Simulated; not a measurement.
Reaction: CH6SSi (methylsulfanylsilane, SMILES [SiH3]SC) → CH5SSi (SMILES [SiH3]S[CH2], doublet) + H (doublet) (the C-H bond breaks)
Each species at its own B3LYP-D3(BJ)/def2-TZVP minimum.

Wanted: bond dissociation energy (electronic), in kJ/mol. Open shells are spin-unrestricted; no spin-orbit coupling. CBS(X,Y): correlation extrapolated as X^-3, Hartree-Fock from the larger set. A bracket is a step between two methods taken in the basis named. Functionals run without relativity, which enters their misses. Double hybrids freeze cores in their MP2 part. '+ core + X2C': CCSD(T) terms for core correlation (cc-pwCVTZ, 1s frozen past Ne) and scalar relativity (cc-pVTZ-DK). Where a partner has so few electrons that a lower coupled-cluster level is exact, that level stands in.

CCSD(T)/CBS(cc-pV(T+d)Z,cc-pV(Q+d)Z) + [CCSDT(Q) - CCSD(T)]/cc-pV(D+d)Z + core + X2C gives 432.0 kJ/mol.

Task: How far off this value is PBE/def2-TZVPD, in which direction, and which of these levels come nearer: r2SCAN/def2-TZVPD, B3LYP/def2-TZVPD, PBE0/def2-TZVPD, wB97M-V/def2-TZVPD, B2PLYP/def2-TZVPD, CCSD(T)/CBS(cc-pV(T+d)Z,cc-pV(Q+d)Z) + core + X2C?

Result: PBE gives 409.3 kJ/mol, 22.7 kJ/mol below it. Differences of the others: r2SCAN/def2-TZVPD -24.5; B3LYP/def2-TZVPD -14.0; PBE0/def2-TZVPD -19.0; wB97M-V/def2-TZVPD -3.3; B2PLYP/def2-TZVPD -12.7; CCSD(T)/CBS(cc-pV(T+d)Z,cc-pV(Q+d)Z) + core + X2C 0.5 kJ/mol. Nearer than PBE: B3LYP/def2-TZVPD, PBE0/def2-TZVPD, wB97M-V/def2-TZVPD, B2PLYP/def2-TZVPD, CCSD(T)/CBS(cc-pV(T+d)Z,cc-pV(Q+d)Z) + core + X2C.
